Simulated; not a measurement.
Consider the ligand exchange at the Si–C bond: `C=C[SiH2]O[SiH3]` + H–F → `F[SiH2]O[SiH3]` + `C=C`.

Program: an electronic-structure code. Geometries: PBE0-D4/def2-TZVP. ΔE: electronic, gas phase. CCSD(T)/CBS is the MP2 limit (def2-TZVPP, def2-QZVPP) plus CCSD(T) − MP2 in def2-TZVPP, frozen cores. This one scheme is used for every species. Functionals use def2-TZVPP. Each species was taken in one conformer, which may not be the lowest.

`C=C[SiH2]O[SiH3]`:

```xyz
13

C     0.093   -1.340   -1.657
C    -0.201   -0.057   -1.854
Si   -0.016    1.237   -0.541
O     0.527    0.548    0.840
Si    0.112   -0.103    2.279
H    -0.024   -2.087   -2.437
H     0.468   -1.698   -0.703
H    -0.569    0.244   -2.835
H    -1.326    1.900   -0.290
H     0.963    2.272   -0.961
H     1.022    0.421    3.327
H    -1.293    0.245    2.621
H     0.244   -1.582    2.210
```

H–F:

Cartesian coordinates in Å:
```
F 0.357 -0.205 -0.205
H -0.357 0.205 0.205
```

`F[SiH2]O[SiH3]`:

Cartesian coordinates in Å:
```
F 0.720 0.726 -2.225
Si -0.597 0.502 -1.356
O -0.202 0.387 0.207
Si 0.530 -0.451 1.413
H -1.463 1.683 -1.539
H -1.219 -0.756 -1.827
H -0.189 -0.164 2.676
H 1.945 -0.020 1.528
H 0.476 -1.907 1.122
```

`C=C`:

```xyz
6

C    -0.563    0.000   -0.348
C     0.563    0.000    0.348
H    -0.569   -0.150   -1.422
H    -1.526    0.149    0.128
H     0.569    0.150    1.422
H     1.526   -0.149   -0.128
```

| level | ΔE (kJ/mol) |
| --- | --- |
| CAM-B3LYP-D4 | -155.1 |
| CCSD(T)/def2-SVP | -144.6 |

Q: What does CCSD(T)/CBS give? (An estimate is asked.)

A: the program gave: -146.0 kJ/mol. The listed levels differ from it by -9.1, 1.4 kJ/mol.

Q: What do rigid-rotor, harmonic-oscillator terms from PBE0-D4/def2-TZVP frequencies (298.15 K, 1 bar) make of the CCSD(T)/CBS value? (Estimate.)

A: the program gave: ΔZPE = +5.8 kJ/mol, ΔH = -142.9 kJ/mol, ΔS = 9 J/(mol·K), ΔG = -145.7 kJ/mol. Modes under 50 cm⁻¹ make the entropy rough.

Largest T1 diagnostic among the species: 0.011.

The D4 term adds +12.0 kJ/mol with B3LYP and +6.8 kJ/mol with PBE0; it sums over pairs of atoms, weighted by their polarisabilities, and B3LYP, whose exchange is more repulsive, gets the larger term. From BLYP to BHLYP (50 % exact exchange), in def2-TZVPP and without D4, ΔE moves by −4.1 kJ/mol. Leaving LDA and LC-ωPBE aside and taking each functional with its dispersion term where it has one, the values, not all of them listed here, spread over 27.5 kJ/mol, from B2PLYP to revPBE-D4. LDA lies +6.6 kJ/mol from PBE without D4.

B3LYP here is the variant with VWN-RPA as its local correlation; programs differ in this.

Wall times of runs on species here (2 to 13 atoms): revPBE-D4/def2-TZVPP single point (4 runs), 0.15 to 2.5 s each on 2 to 4 threads; LC-wPBE/def2-TZVPP single point (2 runs), 0.65 to 3.5 s each on 2 to 4 threads; PBE0-D4/def2-TZVPP single point (4 runs), 0.15 to 4 s each on 2 to 4 threads; CCSD(T)/def2-QZVPP single point (2 runs), 0.75 to 7 s each on 2 threads, plus one NVIDIA H100 GPU for one of the runs; PBE0-D4/def2-TZVP relaxation (4 runs), 0.76 s to 1.7 min each on 2 to 4 threads; PBE0-D4/def2-TZVP vibrational analysis (4 runs), 1.2 s to 3.6 min each on 2 to 4 threads. The processor was AMD EPYC 7R13 (where recorded). Some hosts and some GPUs were shared, so the times are rough. The program was a development build.
